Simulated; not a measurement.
Cs34+, 21 electrons, occupied as [Ar] 3d3 (the NIST ground configuration). All-electron calculation, Dirac Kohn-Sham, BLYP, spin-unpolarised, spherical densities, finite nucleus; open shells are shared between the two j in proportion to 2j + 1; Fermi nuclear charge, rms radius 4.8041 fm. Program: a radial shooting solver on a logarithmic mesh with Libxc functionals.

Unscreened Slater integrals over Kohn-Sham orbitals (hartree). Large and small components are both included. Empty in this configuration: 4s1/2.

F0(3d5/2,3d5/2): 3.6890
F2(3d5/2,3d5/2): 1.9001
F4(3d5/2,3d5/2): 1.2274
F0(3d5/2,3d3/2): 3.7110
F2(3d5/2,3d3/2): 1.9071
G2(3d5/2,3d3/2): 1.8891
G4(3d5/2,3d3/2): 1.2200
F0(3d5/2,3p3/2): 3.4149
F2(3d5/2,3p3/2): 1.6408
G1(3d5/2,3p3/2): 1.7450
G3(3d5/2,3p3/2): 1.1677
F0(3d5/2,3p1/2): 3.4849
G3(3d5/2,3p1/2): 1.2234
F0(3d5/2,4s1/2): 2.0481
G2(3d5/2,4s1/2): 0.19108
F0(3d3/2,3d3/2): 3.7336
F2(3d3/2,3d3/2): 1.9148
F0(3d3/2,3p3/2): 3.4318
F2(3d3/2,3p3/2): 1.6381
G1(3d3/2,3p3/2): 1.7288
G3(3d3/2,3p3/2): 1.1567
F0(3d3/2,3p1/2): 3.5030
G1(3d3/2,3p1/2): 1.8480
F0(3d3/2,4s1/2): 2.0526
G2(3d3/2,4s1/2): 0.19013
F0(3p3/2,3p3/2): 3.2537
F2(3p3/2,3p3/2): 1.6339
F0(3p3/2,3p1/2): 3.3102
G2(3p3/2,3p1/2): 1.6451
F0(3p3/2,4s1/2): 2.0062
G1(3p3/2,4s1/2): 0.20507
F0(3p1/2,3p1/2): 3.3712
F0(3p1/2,4s1/2): 2.0202
G1(3p1/2,4s1/2): 0.20715
F0(4s1/2,4s1/2): 1.6301

Run time: the run behind this took 0.07 s of wall time on one thread (processor not recorded).
